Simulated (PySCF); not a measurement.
Isomers of C3H9NOSi.

All values: PBE0/def2-SVPD (PySCF) at PBE0-D3(BJ)/def2-SVP geometries, gas phase, one conformer each. Core orbitals are frozen in the response; Δα² is half the sum of the squared differences of the principal polarisabilities.

**Question.** Rank by polarisability anisotropy Δα, lowest first.
A. `[CH2:1]=[CH:2][CH2:3][O:4][SiH2:5][NH2:6]` with C1–C2–C3–O4 1°, C2–C3–O4–Si5 -156°, C3–O4–Si5–N6 53°, O4–Si5–N6–H 64° and -96°
B. `[CH2:1]=[CH:2][O:3][SiH2:4][NH:5][CH3:6]` with C1–C2–O3–Si4 -168°, C2–O3–Si4–N5 79°, O3–Si4–N5–C6 71°
C. `[CH3:1][N:2]([CH3:3])[C:4](=[O:5])[SiH3:6]` with C1–N2–C4–O5 179°

**Answer.** A (2.94 Å³), B (3.96 Å³), C (4.33 Å³).

**Question.** Rank by vertical ionisation energy (ΔSCF), lowest first.
A. `[CH3:1][SiH2:2][NH:3][C:4]([CH3:5])=[O:6]` with C1–Si2–N3–C4 -63°, Si2–N3–C4–C5 -179°
B. `[CH3:1][N:2]([CH3:3])[C:4](=[O:5])[SiH3:6]` with C1–N2–C4–O5 179°
C. `[CH2:1]=[CH:2][CH2:3][O:4][SiH2:5][NH2:6]` with C1–C2–C3–O4 1°, C2–C3–O4–Si5 -156°, C3–O4–Si5–N6 53°, O4–Si5–N6–H 64° and -96°
D. `[CH2:1]=[CH:2][O:3][SiH2:4][NH:5][CH3:6]` with C1–C2–O3–Si4 -168°, C2–O3–Si4–N5 79°, O3–Si4–N5–C6 71°

**Answer.** D (8.53 eV), B (8.98 eV), C (9.23 eV), A (9.66 eV).

**Question.** Rank by dipole moment, lowest first.
A. `[CH2:1]=[CH:2][O:3][SiH2:4][NH:5][CH3:6]` with C1–C2–O3–Si4 -168°, C2–O3–Si4–N5 79°, O3–Si4–N5–C6 71°
B. `[CH3:1][N:2]([CH3:3])[C:4](=[O:5])[SiH3:6]` with C1–N2–C4–O5 179°
C. `[CH3:1][SiH2:2][NH:3][C:4]([CH3:5])=[O:6]` with C1–Si2–N3–C4 -63°, Si2–N3–C4–C5 -179°

**Answer.** A (2.01 D), C (3.16 D), B (3.72 D).

All values together:

```json
{"SMILES": "CN(C)C(=O)[SiH3]", "μ (D)": "3.72", "HOMO (eV)": "-7.07", "LUMO (eV)": "-0.27", "α (Å³)": "11.80", "Δα (Å³)": "4.33", "ΔSCF removal energy (eV)": "8.98"}
{"SMILES": "C=CO[SiH2]NC", "μ (D)": "2.01", "HOMO (eV)": "-6.66", "LUMO (eV)": "0.40", "α (Å³)": "11.55", "Δα (Å³)": "3.96", "ΔSCF removal energy (eV)": "8.53"}
{"SMILES": "C[SiH2]NC(C)=O", "μ (D)": "3.16", "HOMO (eV)": "-7.60", "LUMO (eV)": "0.14", "α (Å³)": "11.12", "Δα (Å³)": "2.93", "ΔSCF removal energy (eV)": "9.66"}
{"SMILES": "C=CCO[SiH2]N", "μ (D)": "2.12", "HOMO (eV)": "-7.27", "LUMO (eV)": "0.30", "α (Å³)": "11.25", "Δα (Å³)": "2.94", "ΔSCF removal energy (eV)": "9.23"}
```

Conformers: `[CH3:1][N:2]([CH3:3])[C:4](=[O:5])[SiH3:6]` with C1–N2–C4–O5 179°; `[CH2:1]=[CH:2][O:3][SiH2:4][NH:5][CH3:6]` with C1–C2–O3–Si4 -168°, C2–O3–Si4–N5 79°, O3–Si4–N5–C6 71°; `[CH3:1][SiH2:2][NH:3][C:4]([CH3:5])=[O:6]` with C1–Si2–N3–C4 -63°, Si2–N3–C4–C5 -179°; `[CH2:1]=[CH:2][CH2:3][O:4][SiH2:5][NH2:6]` with C1–C2–C3–O4 1°, C2–C3–O4–Si5 -156°, C3–O4–Si5–N6 53°, O4–Si5–N6–H 64° and -96°.

Cost: 4 timed runs behind this (TDDFT PBE0/def2-SVPD; inputs of 15 atoms) took 90 s to 4.3 min of wall time each, on one thread of various Arm Neoverse processors. The hosts were shared with other jobs.
